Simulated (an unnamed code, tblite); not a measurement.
Two members of one family (Series Mn(tfac)2L2), computed with the unnamed code in the gas phase. HOMO and LUMO are taken over both spins. Binding counts from free atoms in the multiplicity of their measured ground term, without zero-point energy. The spins of the ions were chosen, not always searched. Names give formal oxidation states. A dash marks a value that wasn't run or was left out as unsound. The structures are stationary points that may keep the symmetry of their start. Remarks come from the PBE and PBE0 runs and from stability tests at other levels; not every state was tested. HOMO above LUMO (over both spins in singlets and doublets, within one spin in higher multiplets; at PBE or PBE0), or a gap under 0.15 eV within one spin, warns that the state may not be the lowest or that an electron is smeared out.

First: Mn(dme)(tfac)2 (sextet, charge 0, PBE-D4/def2-SVP geometry; oxidised ion quintet).

```csv
atom,x (Å),y (Å),z (Å)
Mn1,0.438,-0.127,0.249
O2,1.929,-0.935,1.782
C3,3.262,-0.434,1.861
C4,1.243,-1.051,3.038
C5,0.642,0.293,3.434
O6,-0.119,0.813,2.344
C7,-1.529,0.931,2.565
H8,3.921,-1.174,2.370
H9,3.314,0.535,2.405
H10,3.599,-0.263,0.824
H11,0.438,-1.792,2.866
H12,1.935,-1.430,3.824
H13,0.014,0.171,4.344
H14,1.438,1.033,3.676
H15,-1.732,1.608,3.423
H16,-1.996,-0.062,2.734
H17,-1.948,1.370,1.641
O18,0.289,-1.121,-1.602
C19,-0.757,-1.701,-2.032
C20,-0.963,-1.719,-3.530
C21,-1.754,-2.286,-1.191
C22,-1.712,-2.216,0.206
C23,-2.821,-2.901,1.023
F24,-2.287,-3.822,1.857
F25,-3.750,-3.521,0.264
F26,-3.469,-1.990,1.796
O27,-0.844,-1.634,0.940
H28,0.013,-1.806,-4.044
H29,-1.406,-0.743,-3.821
H30,-1.648,-2.522,-3.864
H31,-2.602,-2.802,-1.659
O32,1.975,1.084,-0.463
C33,1.883,1.850,-1.479
C34,3.183,2.238,-2.146
C35,0.660,2.335,-2.023
C36,-0.610,2.022,-1.508
C37,-1.853,2.528,-2.267
F38,-2.452,1.487,-2.902
F39,-1.570,3.463,-3.203
F40,-2.755,3.056,-1.416
O41,-0.897,1.312,-0.494
H42,3.636,1.331,-2.601
H43,3.899,2.600,-1.380
H44,3.059,3.007,-2.931
H45,0.706,2.981,-2.908
```

```json
{"level": "PBE-D4/def2-SVP", "HOMO (eV)": "-3.83", "LUMO (eV)": "-2.46", "gap (eV)": "1.36", "vertical IE (eV)": "–", "binding per atom (eV)": "4.76"}
{"level": "PBE-D4/def2-TZVP", "HOMO (eV)": "-4.01", "LUMO (eV)": "-2.73", "gap (eV)": "1.28", "vertical IE (eV)": "6.59", "binding per atom (eV)": "4.65"}
{"level": "r2SCAN-D4/def2-TZVP", "HOMO (eV)": "-4.45", "LUMO (eV)": "-2.53", "gap (eV)": "1.92", "vertical IE (eV)": "6.96", "binding per atom (eV)": "4.51"}
{"level": "PBE0-D4/def2-SVP", "HOMO (eV)": "-5.92", "LUMO (eV)": "-1.56", "gap (eV)": "4.36", "vertical IE (eV)": "–", "binding per atom (eV)": "4.60"}
{"level": "PBE0-D4/def2-TZVP", "HOMO (eV)": "-6.01", "LUMO (eV)": "-1.75", "gap (eV)": "4.26", "vertical IE (eV)": "7.56", "binding per atom (eV)": "4.51"}
```

Metal–donor distances: 6 × O 2.08 to 2.36 Å. The relaxed doublet lies at -0.58 eV (LDA (SPW92)/def2-TZVP) to 1.91 eV (PBE0-D4/def2-TZVP) from the sextet, so the order hangs on the level. Remarks: spin-contaminated (⟨S²⟩ up to 0.95) (doublet), spin-contaminated (⟨S²⟩ up to 4.21) (quartet), spin-contaminated (⟨S²⟩ up to 6.30) (+1 quintet).

Second: Mn(tmeda)(tfac)2 (sextet, charge 0, PBE-D4/def2-SVP geometry; oxidised ion quintet).

Cartesian coordinates in Å:
```
Mn -0.150 -0.058 -0.169
N -1.715 -1.710 -0.632
C -1.066 -3.018 -0.449
C -2.855 -1.575 0.287
C -2.112 -1.480 -2.035
C -0.927 -1.089 -2.919
N -0.278 0.155 -2.469
C -1.078 1.350 -2.771
C 1.076 0.295 -3.028
H -1.773 -3.854 -0.668
H -0.716 -3.103 0.597
H -0.174 -3.106 -1.095
H -3.642 -2.341 0.086
H -3.280 -0.558 0.195
H -2.492 -1.697 1.326
H -2.868 -0.669 -2.039
H -2.613 -2.381 -2.466
H -1.272 -1.006 -3.980
H -0.159 -1.889 -2.896
H -1.203 1.491 -3.872
H -0.571 2.238 -2.347
H -2.074 1.288 -2.293
H 1.055 0.375 -4.141
H 1.544 1.207 -2.609
H 1.695 -0.569 -2.722
O 0.086 -0.604 1.859
C 1.226 -0.759 2.410
C 1.346 -0.381 3.869
C 2.390 -1.214 1.720
C 2.410 -1.496 0.349
C 3.709 -2.018 -0.288
F 3.525 -3.280 -0.745
F 4.759 -2.041 0.563
F 4.057 -1.251 -1.349
O 1.452 -1.389 -0.490
H 0.372 -0.515 4.376
H 1.615 0.695 3.924
H 2.136 -0.952 4.393
H 3.323 -1.330 2.285
O -1.718 1.290 0.281
C -1.599 2.229 1.140
C -2.859 2.639 1.871
C -0.372 2.870 1.461
C 0.858 2.519 0.875
C 2.142 3.168 1.428
F 2.799 2.273 2.218
F 1.903 4.268 2.181
F 2.978 3.520 0.434
O 1.068 1.655 -0.037
H -3.181 1.803 2.528
H -3.676 2.803 1.138
H -2.729 3.545 2.489
H -0.374 3.654 2.228
```

Task: What does the change do? Estimate second minus first.

Result: 
| level | Δ HOMO (eV) | Δ LUMO (eV) | Δ gap (eV) | Δ vertical IE (eV) | Δ binding per atom (eV) |
| --- | --- | --- | --- | --- | --- |
| PBE-D4/def2-SVP | 0.16 | 0.08 | -0.09 | – | -0.10 |
| PBE-D4/def2-TZVP | 0.19 | 0.12 | -0.07 | – | -0.09 |
| r2SCAN-D4/def2-TZVP | 0.24 | 0.10 | -0.14 | -0.40 | -0.08 |
| PBE0-D4/def2-SVP | 0.31 | 0.01 | -0.30 | – | -0.08 |
| PBE0-D4/def2-TZVP | 0.34 | 0.06 | -0.28 | -0.48 | -0.07 |

Metal–donor distances: 2 × N 2.31 to 2.32 Å, 4 × O 2.11 to 2.12 Å. The relaxed doublet lies at 0.04 eV (PBE-D4/def2-TZVP) to 1.69 eV (PBE0-D4/def2-TZVP) from the sextet, nearly a tie at some levels. Remarks: spin-contaminated (⟨S²⟩ up to 0.96) (doublet), spin-contaminated (⟨S²⟩ up to 4.43) (quartet), gap within one spin near zero at PBE or PBE0 (+1 quintet), HOMO above LUMO (+1 quintet), lower spin may lie lower (+1 quintet), spin-contaminated (⟨S²⟩ up to 6.29) (+1 quintet).

Run times, on AMD EPYC 7R13: PBE-D4/def2-SVP single point in the unnamed code (2 runs), 6.5 to 8.5 s each on one NVIDIA H100 GPU, with 2 to 4 threads; PBE0-D4/def2-SVP single point in the unnamed code (2 runs), 7.5 to 9 s each on one NVIDIA H100 GPU, with 2 to 4 threads; PBE-D4/def2-TZVP single point in the unnamed code (5 runs), 9.5 to 13 s each on one NVIDIA H100 GPU, with 2 to 4 threads; r2SCAN-D4/def2-TZVP single point in the unnamed code (4 runs), 13 to 23 s each on one NVIDIA H100 GPU, with 2 to 4 threads; PBE0-D4/def2-TZVP single point in the unnamed code (6 runs), 10 to 29 s each on one NVIDIA H100 GPU, with 2 to 4 threads; PBE-D4/def2-SVP relaxation in the unnamed code (2 runs), 94 s to 2 min each on one NVIDIA H100 GPU, with 2 to 4 threads. This isn't a like-for-like benchmark. The hosts and some GPUs were shared, and the unnamed code was a development build.
